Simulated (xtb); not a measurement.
A geometry relaxed with GFN2-xTB run with xtb, charge 1, multiplicity 3:

```xyz
4

N     -0.1235     0.0058    -0.0034
S      1.4730    -0.0686     0.0127
H     -0.6351     0.8860    -0.0060
H     -0.7144    -0.8232    -0.0033
```

Q: Write the SMILES and the bond lengths and angles.

A: `N[S+]`
Bonded distances (Å): N1–S2 1.598, N1–H3 1.018, N1–H4 1.018. Bond angles (°): S2–N1–H3 122.8, S2–N1–H4 122.8, H3–N1–H4 114.4.
